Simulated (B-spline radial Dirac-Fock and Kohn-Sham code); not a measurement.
**Scattering functions of W⁸⁺**

System: W⁸⁺, configuration [Kr] 4d10 4f14 5s2 5p4.

The run's input, task.json:

```json
{"items": [{
  "Z": 74,
  "q": 8,
  "cfg": [[1, 0, 2], [2, 0, 2], [2, 1, 6], [3, 0, 2], [3, 1, 6], [3, 2, 10], [4, 0, 2], [4, 1, 6], [4, 2, 10], [4, 3, 14], [5, 0, 2], [5, 1, 4]],
  "A": 184,
  "rrms": 5.3658,
  "do": ["scatter"],
  "s": [0.0, 0.06, 0.07, 0.09, 0.11, 0.13, 0.17, 0.21, 0.26, 0.33, 0.41, 0.51, 0.64, 0.8, 1.0, 1.25, 1.56, 1.95, 2.43, 3.04, 3.8, 4.74, 5.92],
  "pz": [0, 0.1, 0.15, 0.21, 0.31, 0.46, 0.67, 0.99, 1.4, 2.1, 3.1, 4.5, 6.7, 9.7, 14.0, 21.0, 31.0, 45.0, 66.0, 96.0, 140.0],
  "hv_scatter": [1000, 2000, 20000, 30000, 50000, 100000, 200000, 1000000]
}]}
```

Run with: `python xray_run.py task.json out`

Model: Dirac-Fock orbitals of the configuration average with a finite nucleus. Program: a radial atomic solver. f₀ is the Fourier transform of the spherical electron density, S the Waller-Hartree incoherent function, and s = sin θ/λ. The electron scattering factor follows from the Mott-Bethe formula f_e = 0.023934 Å⁻¹·(Z − f₀)/s².

```
s (Å⁻¹)      f₀       S  f_e (Å)
      0  66.000   0.000        –
   0.06  65.474   0.523   56.685
   0.07  65.286   0.706   42.562
   0.09  64.830   1.146   27.096
   0.11  64.270   1.674   19.245
   0.13  63.614   2.278   14.709
   0.17  62.042   3.659    9.903
   0.21  60.182   5.187    7.499
   0.26  57.563   7.177    5.819
   0.33  53.595   9.922    4.485
   0.41  48.990  12.860    3.561
   0.51  43.570  16.197    2.800
   0.64  37.441  20.056    2.136
    0.8  31.320  24.245    1.596
      1  25.510  28.832    1.161
   1.25  20.560  33.785    0.819
   1.56  16.916  39.046    0.561
   1.95  14.162  44.269    0.377
   2.43  11.448  48.712    0.254
   3.04   8.502  52.455    0.170
    3.8   6.182  55.654    0.112
   4.74   4.872  58.381    0.074
   5.92   3.950  60.658    0.048
```

f₀ starts at the number of electrons, 66, and has fallen to half at s ≈ 0.76 Å⁻¹. The sum of ⟨r²⟩ over the electrons is 20.02 bohr². For an ion f_e diverges as s goes to zero, because of the net charge.

Values without a named source are computed, but for edge energies of neutral atoms, which are taken from tables.
